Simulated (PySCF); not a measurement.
CHAlFNO2, SMILES O=C=[N][Al]([OH])[F].

Coordinates come from a B3LYP-D3(BJ)/def2-SVP optimisation. The structure was generated by enumeration; whether it is a known compound was not checked. Other conformers were not sampled.

Two levels are set side by side: TDDFT-PBE/def2-SVPD (PySCF) and TDDFT-CAM-B3LYP/def2-SVPD (PySCF). Vertical, same geometry. The lowest singlet is HOMO→LUMO 100 % with PBE and HOMO→LUMO+1 87 % with the other functional; states are paired by order. Differences are taken from unrounded values.

```
quantity                               TDDFT-CAM-B3LYP
-------------------------------------  ---------------
lowest singlet excitation (eV)                    6.80
lowest triplet excitation (TDA) (eV)              6.42
first bright state (f over 0.05) (eV)             8.01
its oscillator strength                           0.06
```

### Question
What does TDDFT-PBE give, and how far is it from TDDFT-CAM-B3LYP? (Estimate from the structure and the level; the computed values follow.)

### Answer

| quantity | TDDFT-PBE | TDDFT-PBE minus TDDFT-CAM-B3LYP |
|---|---|---|
| lowest singlet excitation (eV) | 5.77 | -1.03 |
| lowest triplet excitation (TDA) (eV) | 5.61 | -0.80 |
| first bright state (f over 0.05) (eV) | 6.58 | -1.42 |
| its oscillator strength | 0.05 | -0.01 |

Functionals without exact exchange tend to place singlet excitations lower, as here. Differences between two approximate levels are no errors against the true value.

Rough cost on one machine, each run with all the roots and properties that it gave: TDDFT-CAM-B3LYP against TDDFT-PBE about 6 times.
